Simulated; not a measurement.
Species: the terbium ion Tb14+. Configuration: [Kr] 4d10 4f4.5 5p0.5 (fractional occupations, a model configuration). All-electron calculation, non-relativistic Kohn-Sham, Wu-Cohen GGA, spin-polarised, spherical densities, point nucleus; open shells are filled with parallel spins first (spin-orbit coupling, left out, can overturn this in heavy ions); relativity is left out, which matters for an element this heavy. Program: a radial shooting solver on a logarithmic mesh with Libxc functionals.

X-ray form factor f0, the Fourier transform of the density (f0(0) = 51):

sin(theta)/lambda (1/angstrom),f0 (electrons)
0.05,50.794
0.1,50.187
0.15,49.206
0.2,47.893
0.25,46.301
0.3,44.492
0.4,40.464
0.5,36.264
0.6,32.245
0.8,25.538
1,20.921
1.25,17.392
1.5,15.119
2,11.473

The calculation behind this needed 0.25 s of wall time on one thread (processor not recorded).
